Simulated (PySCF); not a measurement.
## What builds the second ionisation energy along the noble gases

All values are computed (PySCF 2.14, energy differences of UHF-based or UKS calculations, no spin-orbit coupling). Each column adds one step, in eV (sums use unrounded values): valence MP2, valence CCSD, valence triples, then the next inner shell at CCSD(T) (Ne 1s, Ar 2s 2p, Kr 3s 3p 3d, Xe 4s 4p 4d, Rn 5s 5p 5d). References (NIST) marked * lie between the lowest fine-structure levels; the others compare directly ((s) semi-empirical, (t) theoretical).

| element | UHF | + MP2 | + CCSD | + (T) | + inner shell | sum | reference |
| --- | --- | --- | --- | --- | --- | --- | --- |
| Ne [He] 2s2 2p5 → [He] 2s2 2p4 (ANO-RCC-VTZP, spin-free X2C) | 39.249 | 1.487 | -0.069 | 0.031 | 0.012 | 40.710 | 40.963 * |
| Ar [Ne] 3s2 3p5 → [Ne] 3s2 3p4 (ANO-RCC-VTZP, spin-free X2C) | 26.357 | 0.986 | -0.027 | 0.035 | -0.002 | 27.348 | 27.630 * |
| Kr [Ar] 3d10 4s2 4p5 → [Ar] 3d10 4s2 4p4 (ANO-RCC-VTZP, spin-free X2C) | 23.231 | 0.828 | 0.008 | 0.030 | 0.044 | 24.140 | 24.360 * |
| Xe [Kr] 4d10 5s2 5p5 → [Kr] 4d10 5s2 5p4 (ANO-RCC-VTZP, spin-free X2C) | 20.096 | 0.762 | 0.038 | 0.029 | 0.116 | 21.040 | 20.975 (s) * |
| Rn [Xe] 4f14 5d10 6s2 6p5 → [Xe] 4f14 5d10 6s2 6p4 (ANO-RCC-VTZP, spin-free X2C) | 18.857 | 0.757 | 0.058 | 0.030 | 0.145 | 19.848 | 18.99 ± 0.06 (t) * |

What remains against the references is mostly basis incompleteness and, for starred values, spin-orbit coupling.

These are valence bases, so the inner-shell step is incomplete.
